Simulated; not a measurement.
Reactions of C$_{2}$H$_{5}$AlO (`[CH3][Al]1[CH2][O]1`).

Program: an electronic-structure code. Geometries: PBE0-D4/def2-TZVP. ΔE: electronic, gas phase. CCSD(T)/CBS is the MP2 limit (def2-TZVPP, def2-QZVPP) plus CCSD(T) − MP2 in def2-TZVPP, frozen cores. This one scheme is used for every species, atoms too. Open shells (•) are unrestricted, without spin–orbit coupling. Spin–orbit coupling would lower the free atoms: a little for Al, C, O. def2 core potentials past Kr. Bonds to Ga, Te are less sure, by a few kJ/mol each and by 10 to 20 or more in all where they break to atoms, as the def2 sets lack core-valence functions. Scalar relativity is left out up to krypton. Each species was taken in one conformer, which may not be the lowest.

(1) Order these by ΔE at CCSD(T)/CBS, lowest first. (Estimate.)
A. `[CH3][Al]1[CH2][O]1` + H₂Te → `[TeH][Al]1[CH2][O]1` + CH₄
B. `[CH3][Al]1[CH2][O]1` → `[CH3][AlH][CH]=O`
C. `[CH3][Al]1[CH2][O]1` → `C=[CH][AlH][OH]`
D. `[CH3][Al]1[CH2][O]1` → `C=[C](O)[AlH2]`
E. `[CH3][Al]1[CH2][O]1` → `C[CH]1[O][AlH]1`
F. `[CH3][Al]1[CH2][O]1` → Al• + 2 C• + 5 H• + O•
G. `[CH3][Al]1[CH2][O]1` + `C[Si](C)(F)[GaH2]` → `[F][Al]1[CH2][O]1` + `C[Si](C)(C)[GaH2]`

Largest T1 diagnostic: 0.018, for Al•.

Answers

(1) C (-135.0 kJ/mol), A (-117.9 kJ/mol), G (-19.9 kJ/mol), E (+38.4 kJ/mol), B (+48.3 kJ/mol), D (+75.6 kJ/mol), F (+3291.8 kJ/mol).

Wall-clock times of runs on species here: PBE0-D4/def2-TZVP vibrational analysis (10 runs), 1.5 s to 6.6 min each. They ran on 2 threads of various AMD EPYC, Arm Neoverse and Intel Xeon processors (where recorded), plus one NVIDIA H100 GPU for one of the runs. Some shared hosts and GPUs; development build.
